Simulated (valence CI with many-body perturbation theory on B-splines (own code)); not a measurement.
**Energy levels of Hs LXVIII**

Level of theory: valence CI with perturbative core correlation (CI+MBPT): five valence electrons over a frozen Dirac-Fock core [Kr], a basis of 7 s, 7 p, 8 d, 6 f, 4 g, 1 h functions for each j, with the one-electron correlation potential Σ1 (screened to all orders), the two-electron term Σ2, the three-electron term Σ3, Breit, model QED; selected single and double excitations, second order for the rest, scaled by the run's own slope (own B-spline code, finite nucleus).

The last digits are not significant, and no measured levels were compared; by estimate large intervals hold to a few tenths of a per cent, small ones and those within an open d or f shell to about a per cent. Excitations out of the core, of the other parity, are not computed and may begin above about 240 eV (a cautious bound); beyond it only levels of the ground parity were kept, without lifetimes.

Levels 1 to 36 of 36, with energies above the lowest level, (4d3/2^4 4d5/2) J=5/2. "Leading %" is the weight of the configuration and term that name the level; weights of strongly mixed levels are sums over their largest components and can fall short. In the jj column 3d3/2^4 stands for four electrons in 3d with j = 3/2. Lifetimes count E1, E2, E3, M1 and M2 decay at the calculated energies, and are blank where another channel may lead or the interval is too uncertain; long ones can be off by a factor of two.

```csv
No.,Configuration,Term,J,E (× 10³ cm⁻¹),Leading %,Lifetime,Second component,Leading jj
1,4d5,2D,5/2,0.00,29,,21 % 4d5 4P,4d3/2^4 4d5/2 (99 %)
2,4d5,6S,5/2,980.27,28,37.9 ns,26 % 4d5 4P,4d3/2^3 4d5/2^2 (99 %)
3,4d5,4G,7/2,1039.3,28,88.3 ns,26 % 4d5 2F,4d3/2^3 4d5/2^2 (100 %)
4,4d5,4D,3/2,1050.0,37,44.1 ns,25 % 4d5 4P,4d3/2^3 4d5/2^2 (100 %)
5,4d5,2H,11/2,1050.4,48,,27 % 4d5 4G,4d3/2^3 4d5/2^2 (100 %)
6,4d5,2G,9/2,1079.4,38,44.5 μs,23 % 4d5 4F,4d3/2^3 4d5/2^2 (100 %)
7,4d5,2D,5/2,1101.5,43,3.46 μs,22 % 4d5 2F,4d3/2^3 4d5/2^2 (99 %)
8,4d5,2F,7/2,1121.6,40,2.21 μs,39 % 4d5 2G,4d3/2^3 4d5/2^2 (100 %)
9,4d5,2S,1/2,1129.8,38,13.8 μs,30 % 4d5 4P,4d3/2^3 4d5/2^2 (99 %)
10,4d5,2D,3/2,1226.7,68,838 ns,14 % 4d5 4F,4d3/2^3 4d5/2^2 (99 %)
11,4d5,6S,5/2,2011.7,41,,25 % 4d5 4G,4d3/2^2 4d5/2^3 (99 %)
12,4d5,4D,7/2,2062.1,52,,43 % 4d5 4G,4d3/2^2 4d5/2^3 (100 %)
13,4d5,4G,11/2,2067.7,52,,48 % 4d5 2I,4d3/2^2 4d5/2^3 (100 %)
14,4d5,4G,9/2,2076.3,66,,34 % 4d5 2G,4d3/2^2 4d5/2^3 (99 %)
15,4d5,2I,13/2,2098.4,100,,,4d3/2^2 4d5/2^3 (100 %)
16,4d5,4D,1/2,2101.0,80,,20 % 4d5 2S,4d3/2^2 4d5/2^3 (99 %)
17,4d5,4P,3/2,2110.9,54,,36 % 4d5 4F,4d3/2^2 4d5/2^3 (99 %)
18,4d5,2F,5/2,2114.5,42,,34 % 4d5 4D,4d3/2^2 4d5/2^3 (99 %)
19,4d5,2H,9/2,2146.2,52,,47 % 4d5 4F,4d3/2^2 4d5/2^3 (100 %)
20,4d5,2G,7/2,2157.7,61,,36 % 4d5 2F,4d3/2^2 4d5/2^3 (100 %)
21,4d5,2D,3/2,2165.5,80,,19 % 4d5 4D,4d3/2^2 4d5/2^3 (99 %)
22,4d5,4F,5/2,2166.5,66,,26 % 4d5 2D,4d3/2^2 4d5/2^3 (100 %)
23,4d5,4P,1/2,2201.1,52,,46 % 4d5 2P,4d3/2^2 4d5/2^3 (98 %)
24,4d5,2G,7/2,2204.9,49,,30 % 4d5 2F,4d3/2^2 4d5/2^3 (99 %)
25,4d5,2G,9/2,2250.9,82,,9 % 4d5 2H,4d3/2^2 4d5/2^3 (99 %)
26,4d5,2P,3/2,2325.5,74,,23 % 4d5 2D,4d3/2^2 4d5/2^3 (99 %)
27,4d5,2D,5/2,2353.3,83,,9 % 4d5 2F,4d3/2^2 4d5/2^3 (99 %)
28,4d5,4P,5/2,3107.5,32,,24 % 4d5 2F,4d3/2 4d5/2^4 (99 %)
29,4d5,2F,7/2,3160.9,28,,25 % 4d5 4F,4d3/2 4d5/2^4 (100 %)
30,4d5,2H,11/2,3172.4,52,,26 % 4d5 2I,4d3/2 4d5/2^4 (100 %)
31,4d5,4D,3/2,3173.8,34,,25 % 4d5 2D,4d3/2 4d5/2^4 (99 %)
32,4d5,2G,9/2,3204.5,46,,21 % 4d5 4F,4d3/2 4d5/2^4 (99 %)
33,4d5,2D,5/2,3228.3,52,,23 % 4d5 2F,4d3/2 4d5/2^4 (99 %)
34,4d5,2G,7/2,3246.4,45,,38 % 4d5 2F,4d3/2 4d5/2^4 (99 %)
35,4d5,2S,1/2,3270.6,40,,34 % 4d5 2P,4d3/2 4d5/2^4 (99 %)
36,4d5,2D,3/2,3363.4,72,,14 % 4d5 2P,4d3/2 4d5/2^4 (99 %)
```

The ionisation energy to 4d4 3P_0 of the next ion comes out as 4794.9 eV (NIST: 4790 ± 40 eV (theoretical)). All 36 levels together are meant to be complete up to 1934.5 × 10³ cm⁻¹.

Run time: the run behind this took 3.3 min of wall time on one thread of Intel Xeon at 2.3 GHz. The host was shared with other jobs.
